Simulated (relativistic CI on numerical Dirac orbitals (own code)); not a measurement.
Method of calculation: Dirac-Coulomb-Breit CI, orbitals from a KLI potential per configuration, model QED, unscaled Slater integrals (own radial code, finite nucleus).

The strongest absorption lines from the ground level of an ion, among the configurations computed and to levels below about 532 eV (vacuum wavelength in Å, gf): 27.675 (2.2), 29.170 (3), 38.809 (3.1), 39.255 (3.1), 41.609 (1.8), 45.319 (0.59), 46.592 (0.69), 47.659 (0.71).

Problem. Which ion is it?
A. Rn XLIX
B. Pb XLV
C. Rn LI
D. Rn XLVII

Solution. A. Rn XLIX has 38 electrons and the ground level 4s²4p⁶4d² ³F2; the strongest line goes to 4s²4p⁶4d4f ³G°3. The pattern of lines fixes the number of electrons, and along that sequence the line energies rise steadily with the charge (about as its square where n changes within one kind of shell, about linearly where n is kept but much faster in heavy ions where fine structure, which grows about as Z⁴, sets the gap, and irregularly where shells cross), which fixes Z. Configurations outside the model, such as inner-shell arrays, can give stronger lines. At this charge energies of transitions that change n are usually good to better than 1 %, and those within a shell (Δn = 0) to a few per cent.

LS names give the leading component of a level, which can be under half, so a name can repeat, a term be missing and a line seem to break the LS rules.

Cost: the run behind this took 2 s of wall time on one thread of Intel Xeon Platinum 8259CL (Skylake/Cascade Lake). The host was shared with other jobs, which can slow a run.
